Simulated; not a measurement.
Reactions of BF2H3Si, SMILES `B[SiH](F)F`.

Calculated with an electronic-structure code (gas phase, PBE0-D4/def2-TZVP geometries, no zero-point term in ΔE). CCSD(T)/CBS adds triple-zeta CCSD(T) − MP2 to the extrapolated MP2 energy (def2 sets, frozen cores). This one scheme is used for every species. def2 core potentials past Kr. For Br, Ge, I, In outer-core shells are correlated without core-valence functions, which leaves a few kJ/mol of doubt a bond. Scalar relativity is left out up to krypton. One conformer a species, not always the lowest. Close contacts that the SMILES don't draw, and that count in the energies: I···B 2.62 Å in `B[SiH](F)I`; Cl···B 2.28 Å in `B[SiH2][SiH2]Cl`.

**Question.** Order these by ΔE at CCSD(T)/CBS, lowest first. (An estimate is asked.)
A. `B[SiH](F)F` + `N=CCC=N` → `B[SiH](F)CC=N` + `N=CF`
B. `B[SiH](F)F` + `CO[SiH]([SiH3])Cl` → `B[SiH](F)OC` + `F[SiH]([SiH3])Cl`
C. `B[SiH](F)F` + `[CH3][AlH][OH]` → `[CH3][AlH][O][SiH](F)F` + BH₃
D. `B[SiH](F)F` + `C[CH2][GeH2][SiH3]` → `B[CH2][GeH2][SiH3]` + `C[SiH](F)F`
E. `B[SiH](F)F` + `[NH2][Zn][Br]` → `F[SiH](F)Br` + `[BH2][Zn][NH2]`
F. `B[SiH](F)F` + `CC(O)F` → `BOC(C)F` + `F[SiH2]F`
G. `B[SiH](F)F` + `[Cl][In]([Cl])[I]` → `B[SiH](F)I` + `[F][In]([Cl])[Cl]`
H. `B[SiH](F)F` + `O[SiH2][SiH2]Cl` → `B[SiH2][SiH2]Cl` + `O[SiH](F)F`

**Answer.** C (-180.4 kJ/mol), F (-168.7 kJ/mol), D (-121.0 kJ/mol), H (-55.8 kJ/mol), B (+5.4 kJ/mol), E (+39.3 kJ/mol), G (+141.9 kJ/mol), A (+159.7 kJ/mol).

Largest T1 diagnostic: 0.016, for `[BH2][Zn][NH2]`.

Wall times of runs on species here (4 to 14 atoms): PBE0-D4/def2-TZVP relaxation (25 runs), 2 to 78 s each on 2 to 4 threads, plus one NVIDIA H100 GPU for one of the runs; PBE0-D4/def2-TZVP vibrational analysis (19 runs), 3.5 s to 3.9 min each on 2 to 4 threads. They ran on various AMD EPYC, Arm Neoverse and Intel Xeon processors (where recorded). Some hosts and some GPUs were shared, and the program was a development build.
